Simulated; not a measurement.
Species: the arsenic ion As30+. Configuration: [He] 2p1 (not the ground configuration). Calculated with a radial shooting solver on a logarithmic mesh with Libxc functionals: scalar-relativistic Kohn-Sham, BLYP, spin-polarised, spherical densities, finite nucleus; open shells are filled with parallel spins first; Fermi nuclear charge, rms radius 4.0968 fm.

Normalised radial functions P(r) = r R(r), r in bohr:

r,1s down
0.004274,1.4850
0.005138,1.7255
0.006225,2.0057
0.007483,2.3005
0.009067,2.6307
0.0109,2.9609
0.01321,3.3065
0.01587,3.6210
0.01923,3.9067
0.02312,4.1113
0.02801,4.2194
0.03367,4.1915
0.0408,4.0009
0.04904,3.6556
0.05895,3.1653
0.07142,2.5421
0.08585,1.9030
0.104,1.2728
0.125,0.7714
0.1515,0.3956
0.1821,0.1764
0.2207,0.0615
0.2652,0.0175
0.3214,0.0035
0.3863,0.0005
0.4681,0.0000
0.5626,0.0000

1s down: eigenvalue -14050.7 eV, 0 radial nodes, <r> = 0.0452 bohr, 90 % of the charge inside 0.0806 bohr.

The run behind this needed 0.08 s on one thread of Arm Neoverse N1. The host was shared with other jobs.
